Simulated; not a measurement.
Q: Lr XIV, configuration [Rn] 5f4. Calculated with a radial shooting solver on a logarithmic mesh with Libxc functionals: scalar-relativistic Kohn-Sham, LDA (Slater exchange, VWN5 correlation), spin-polarised, spherical densities, finite nucleus; open shells are filled with parallel spins first (spin-orbit coupling, left out, can overturn this in heavy ions); Fermi nuclear charge, rms radius 5.95 fm (estimated from 0.836 A^(1/3) + 0.57 fm). Some entries of the table are withheld. Estimate them.

orbital,occ.,eigenvalue (eV),<1/r> (bohr^-1)
1s down,1,-153911.3,152.8
1s up,1,-153911.3,152.8
2s up,1,-30341.16,36.11
2s down,1,-30341.09,36.11
2p up,3,-24103.04,27.98
2p down,3,-24102.97,27.98
3s up,1,-8136.431,13.13
3s down,1,-8135.463,13.13
3p up,3,-6447.520,10.89
3p down,3,-6446.493,10.89
3d up,5,-5230.521,9.950
3d down,5,-5229.673,9.951
4s up,1,-2404.561,5.766
4s down,1,-2403.861,5.766
4p up,3,-1854.786,4.892
4p down,3,-1854.125,4.892
4d up,5,-1391.110,4.408
4d down,5,-1390.375,4.408
4f up,7,-932.2555,4.070
4f down,7,-931.2473,4.071
5s up,1,-769.3961,2.716
5s down,1,-766.5416,2.721
5p up,3,-587.2555,2.308
5p down,3,-583.8874,2.312
5d up,5,-420.4420,(1)
5d down,5,-416.8598,(2)
6s up,1,-299.1654,1.331
6s down,1,-296.6602,1.323
5f up,4,(3),1.630
5f down,0,(4),1.627
6p up,3,-240.0967,1.130
6p down,3,-238.2915,1.122

A: 
(1) 5d up <1/r> (bohr^-1): 1.991
(2) 5d down <1/r> (bohr^-1): 1.992
(3) 5f up eigenvalue (eV): -260.6569
(4) 5f down eigenvalue (eV): -257.1907

The run behind this took 0.41 s on one thread (processor not recorded).
